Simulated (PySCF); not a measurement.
A series of substituents X on one scaffold: CF3-X. Isolated molecules, 0 K electronic values unless said otherwise. Strings in code marks are SMILES.

The S1–T1 gap (TDA) from two functionals at the same geometries (B3LYP-D3(BJ)/def2-TZVP), both in PySCF: PBE-D3(BJ)/def2-TZVP and ωB97X-D3(BJ)/def2-TZVP. Excitations are Tamm–Dancoff values on a coarser integration grid. The basis has no diffuse functions, so Rydberg states are missing or too high.

| species | ωB97X-D3(BJ)/def2-TZVP (eV) |
|---|---|
| X = methyl | 0.39 |
| X = chloro (`FC(F)(F)Cl`) | 1.00 |
| X = bromo (`BrC(F)(F)F`) | 0.83 |
| X = hydroxy (`C(F)(F)(F)O`) | 0.47 |
| X = germyl (`[GeH3][C](F)(F)F`) | 1.26 |
| X = selanyl | 0.57 |

Q: What does PBE-D3(BJ)/def2-TZVP give for each?

A: 
- X = methyl: 0.23
- X = chloro (`FC(F)(F)Cl`): 1.00
- X = bromo (`BrC(F)(F)F`): 0.84
- X = hydroxy (`C(F)(F)(F)O`): 0.42
- X = germyl (`[GeH3][C](F)(F)F`): 0.72
- X = selanyl: 0.62
Over these rows, drawn at random from the members with no instability flagged (it was tested for open shells, ions and some series alone), PBE minus ωB97X-D3(BJ): mean -0.11 eV, from -0.54 eV to +0.05 eV.
